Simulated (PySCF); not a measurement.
**A survey of ¹⁹F NMR shifts**

[PySCF: GFN2-xTB geometry; shielding tensors at PBE0/pcSseg-1 (GIAO); single conformer; averaged over atoms made equivalent by symmetry, fast rotation or ring inversion; gas phase; non-relativistic Hamiltonian]

Shieldings were converted by a linear fit to measured shifts: ¹⁹F (scatter 6.0 ppm rms, 7.0 ppm with the 5 outliers that the fit left out vs CFCl3, solution or neat liquid, with a term for F on sp3 carbon). A few per cent of atoms miss by over 2 rms, more outside the fitted compound classes.

**Question.** Give the ¹⁹F shifts of `CCS[C@H](C)C(F)F`, `O=C(O)C(F)(F)[Si@@H]1C[SiH2][SiH2]1`, `C=C(CCN)OC(F)F`, `CNC(=O)[C@H](C)C(F)(F)F`.

**Answer.** 
```
                                                                 compound                   environment  δ (ppm)
                    [CH3:1][CH2:2][S:3][C@H:4]([CH3:5])[CH:6]([F:7])[F:8]   F7: fluorine of a CF2 group   -101.9
                    [CH3:1][CH2:2][S:3][C@H:4]([CH3:5])[CH:6]([F:7])[F:8]   F8: fluorine of a CF2 group   -131.5
[O:1]=[C:2]([OH:3])[C:4]([F:5])([F:6])[Si@@H:7]1[CH2:8][SiH2:9][SiH2:10]1   F5: fluorine of a CF2 group   -119.2
[O:1]=[C:2]([OH:3])[C:4]([F:5])([F:6])[Si@@H:7]1[CH2:8][SiH2:9][SiH2:10]1   F6: fluorine of a CF2 group   -124.6
                                                           C=C(CCN)OC(F)F  fluorine of a CF2 group (×2)    -82.9
                                                  CNC(=O)[C@H](C)C(F)(F)F  fluorine of a CF3 group (×3)    -72.3
```

**Question.** Order these by ¹⁹F shift, lowest first.
A. CSCS[SiH2]C1=CC[C@H]1F
B. CCC(=O)NCC(F)(F)F
C. CC(=S)[C@@]1(F)CS[SiH2][C@H]1C
D. CNC(=O)CCC(F)F
E. C=CF

**Answer.** A (-169.2 ppm, fluorine on an sp3 carbon), C (-148.0 ppm, fluorine on an sp3 carbon), D (-124.0 ppm, fluorine of a CF2 group), E (-103.4 ppm, vinylic fluorine), B (-75.6 ppm, fluorine of a CF3 group).

Cost: 9 timed runs behind this (PBE0/pcSseg-1 NMR shielding; inputs of 6 to 21 atoms) needed 2.1 s to 2.2 min of wall time each (median 39 s), on one thread of Arm Neoverse N1 or Arm Neoverse V2 (where recorded). Some hosts were shared with other jobs, which can slow a run.
